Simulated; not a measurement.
CH5FOSi, SMILES `CO[SiH2]F`. Total charge 0; spin multiplicity 1.

Z-matrix (Å, degrees):
```
C
O 1 1.412
H 1 1.093 2 110.6
H 1 1.091 2 108.3 3 119.2
H 1 1.096 2 111.7 3 -121.3
Si 2 1.623 1 125.2 3 82.5
F 6 1.598 2 111.1 1 -70.1
H 6 1.474 2 106.8 1 172.1
H 6 1.483 2 110.6 1 47.2
```

What are the harmonic wavenumbers in cm⁻¹ at PBE0-D4/def2-TZVP (finite differences of forces, unscaled)? (Estimate.)

Computed: 82, 97, 206, 338, 700, 755, 782, 876, 952, 961, 1158, 1184, 1224, 1483, 1492, 1502, 2234, 2286, 3024, 3096, 3130.

Is this a minimum?

Yes, all 21 modes are real.

Give the ideal-gas thermochemistry at 298.15 K and 1 bar (rigid rotor, harmonic oscillator; point group C1, symmetry number 1).

Zero-point energy 164.9 kJ/mol; H(298) − E = 182.5 kJ/mol; entropy 318.6 J/(mol·K), of which translation 163.5, rotation 105.0, vibration 50.1; G(298) − E = 87.5 kJ/mol. Modes under 100 cm⁻¹ are hindered rotations or soft bends, so the harmonic entropy is rough.

And at 400, 500, 600, 800 and 1000 K?


```json
{"T (K)": "400", "H − E (kJ/mol)": "191.8", "S (J/mol/K)": "345.4", "G − E (kJ/mol)": "53.7"}
{"T (K)": "500", "H − E (kJ/mol)": "202.6", "S (J/mol/K)": "369.4", "G − E (kJ/mol)": "17.9"}
{"T (K)": "600", "H − E (kJ/mol)": "214.7", "S (J/mol/K)": "391.5", "G − E (kJ/mol)": "-20.1"}
{"T (K)": "800", "H − E (kJ/mol)": "242.3", "S (J/mol/K)": "430.9", "G − E (kJ/mol)": "-102.5"}
{"T (K)": "1000", "H − E (kJ/mol)": "273.1", "S (J/mol/K)": "465.3", "G − E (kJ/mol)": "-192.2"}
```

Rotational constants (cm⁻¹)?

0.434, 0.1272, 0.1091.

Wall-clock times of runs on this molecule (9 atoms): PBE0-D4/def2-TZVP relaxation, 33 s; PBE0-D4/def2-TZVP vibrational analysis, 2.1 min. They ran on 2 threads (processor not recorded). The program was a development build.
